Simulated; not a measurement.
One change: `O=CCC=O` becomes `[NH2][Zn][CH2]C=O`.

PBE0-D4/def2-TZVP geometries, multiplicity 1. Each molecule was computed in one conformer, which needn't be the lowest.

Scalar relativity is left out up to krypton.

```tsv
property	`O=CCC=O`
HOMO energy (PBE0/def2-TZVPP) / eV	-7.67
size of the dipole moment (B3LYP/def2-TZVPP) / D	2.04
HOMO energy (ωB97M-V/def2-TZVPP) / eV	-10.03
LUMO energy (B3LYP/def2-TZVPP) / eV	-1.91
HOMO energy (PBE/def2-TZVPP) / eV	-6.10
HOMO–LUMO gap (PBE/def2-TZVPP) / eV	3.36
```

Task: What does the change do to each property? (An estimate is asked.)

Result: Computed: 
| property | `[NH2][Zn][CH2]C=O` | shift |
| --- | --- | --- |
| HOMO energy (PBE0/def2-TZVPP) / eV | -7.08 | 0.59 |
| size of the dipole moment (B3LYP/def2-TZVPP) / D | 3.14 | 1.10 |
| HOMO energy (ωB97M-V/def2-TZVPP) / eV | -9.46 | 0.57 |
| LUMO energy (B3LYP/def2-TZVPP) / eV | -1.04 | 0.87 |
| HOMO energy (PBE/def2-TZVPP) / eV | -5.55 | 0.55 |
| HOMO–LUMO gap (PBE/def2-TZVPP) / eV | 3.79 | 0.43 |

With PBE0 the HOMO rises by 0.59 eV and the LUMO rises by 0.88 eV, so the gap widens by about 0.29 eV. PBE moves the HOMO by 0.55 eV and ωB97M-V by 0.57 eV. Dipoles are sizes alone; their direction can turn.

B3LYP here is the variant with VWN-RPA as its local correlation; programs differ in this.

Positive LUMOs are unbound, so they and the gaps depend on the basis.

Wall times of runs on species here (9 to 10 atoms): PBE0-D4/def2-TZVPP single point (2 runs), 2.8 to 5.5 s each on 2 to 4 threads; B97M-V/def2-TZVPP single point, 12 s on 2 threads; PBE0-D4/def2-TZVP relaxation (2 runs), 46 s to 2.1 min each on 2 to 4 threads; PBE0-D4/def2-TZVP vibrational analysis, 5.7 min on 2 threads. The processor was AMD EPYC 7B13 (where recorded). Some hosts were shared with other jobs. The program was a development build.
